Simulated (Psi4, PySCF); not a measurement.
The Psi4 input:
```
memory 2 GB

molecule mol {
0 1
  Al    1.266300   -0.061900   -0.022200
  Al   -1.271500    0.060800    0.027000
  H    -0.057300    1.227500    0.023900
  O     2.015800   -0.002900    1.430800
  H     2.377700    0.039300    2.300900
  O     1.953600    0.017400   -1.505100
  H     2.259000    0.035900   -2.398000
  H     0.053000   -1.223800   -0.006600
  O    -1.977700   -0.035400    1.499800
  H    -2.267600   -0.076500    2.397300
  O    -2.010000    0.016000   -1.432300
  H    -2.341300    0.003600   -2.315500
}

set basis cc-pvdz
set reference rks
set scf_type pk
set puream true
set d_convergence 1e-8
set dft_radial_points 99
set dft_spherical_points 590

energy('b3lyp5')
print_variables()
```

Q: Convert this to an input for PySCF.

A: One answer among several that fit: 
```python
from pyscf import gto, scf, dft

mol = gto.M(
    atom='''
Al    1.26630000   -0.06190000   -0.02220000
Al   -1.27150000    0.06080000    0.02700000
H    -0.05730000    1.22750000    0.02390000
O     2.01580000   -0.00290000    1.43080000
H     2.37770000    0.03930000    2.30090000
O     1.95360000    0.01740000   -1.50510000
H     2.25900000    0.03590000   -2.39800000
H     0.05300000   -1.22380000   -0.00660000
O    -1.97770000   -0.03540000    1.49980000
H    -2.26760000   -0.07650000    2.39730000
O    -2.01000000    0.01600000   -1.43230000
H    -2.34130000    0.00360000   -2.31550000
''',
    basis='cc-pvdz',
    verbose=4,
)

mf = dft.RKS(mol)
mf.xc = 'b3lyp5'
mf.grids.atom_grid = (99, 590)
mf.grids.prune = None
mf.kernel()
```

Both were run: Psi4 gave -789.351484 Eh and PySCF -789.351485 Eh, 0.000 mEh apart.
